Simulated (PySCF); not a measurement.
## What settings do to a single point of Lu(CH3)3

The sound run of Lu(CH3)3 (singlet in the valence; each metal's 4f electrons, 14 of them, lie in its core potential, out of spins and levels) uses PySCF 2.14.0, RKS PBE, Lu lcecp-1-SVP with ECP60, C def2-SVP, H def2-SVP; non-relativistic Hamiltonian with scalar-relativistic core potentials where named; density fitting; no spin-orbit coupling, grid (50, 194), threshold 1e-8 Eh and 55 cycles, at the relaxed geometry:

```xyz
13

Lu    0.0000    0.0000   -0.7922
C     2.1700   -0.0025    0.0266
H     2.9535    0.3486   -0.6860
H     2.2404    0.6706    0.9130
H     2.4839   -1.0150    0.3713
C    -1.0828    1.8805    0.0266
H    -1.7786    2.3835   -0.6860
H    -1.7010    1.6050    0.9130
H    -0.3630    2.6586    0.3713
C    -1.0872   -1.8780    0.0266
H    -1.1748   -2.7321   -0.6860
H    -0.5395   -2.2756    0.9130
H    -2.1210   -1.6437    0.3713
```

There Lu1 has a Mulliken charge of 0.83 e and the dipole about the centre of mass is 3.66 D. Each run below changes one thing and starts from free metal ions and neutral atoms unless it says otherwise; with 55 cycles, smearing, a level shift and second-order steps follow where DIIS fails, and their cycles count. Energy shifts count from the sound run. On f atoms grids over 110 angular points are at least (60, 302).

| change | outcome | cycles | energy shift (eV) | largest force component (eV/Å) | charge on Lu1 (e) | dipole about the centre of mass (D) |
| --- | --- | --- | --- | --- | --- | --- |
| C2 put 1.1 Å from Lu1, limit 90 cycles | converged | 16 | 43.07 | 121.88 | 0.31 | 3.03 |
| start from a density of up to 30 smeared cycles (not counted) | converged | 7 | 0.0000 | 0.01 | 0.83 | 3.66 |
| spin (2S) set to 3, limit 91 cycles | refused | – | – | – | – | – |
| threshold 0.0001 | converged | 6 | 0.0000 | 0.01 | 0.83 | 3.66 |

Problem. How does the run with this change end: grid (30, 86)?

Solution. outcome converged, cycles 8, energy shift (eV) -0.0065, largest force component (eV/Å) 0.05, charge on Lu1 (e) 0.83, dipole about the centre of mass (D) 3.66.

Unsound on purpose, so not properties of the compound: C2 put 1.1 Å from Lu1, limit 90 cycles.

Forces carry noise of the integration grid, about 0.01 to 0.03 eV/Å.

A frequency check found unstable modes (3, the lowest at -44 cm⁻¹), so the relaxed geometry is probably a saddle point. An lcecp potential fixes the number of 4f electrons, so in runs with it no electron can move into or out of that shell.

Run times: 6 of the runs behind this (PySCF; inputs of 13 atoms) needed 5.5 s to 2 min of wall time each (median 8.8 s), on 2 threads of Arm Neoverse V1. The hosts were shared with other jobs, which can slow a run.
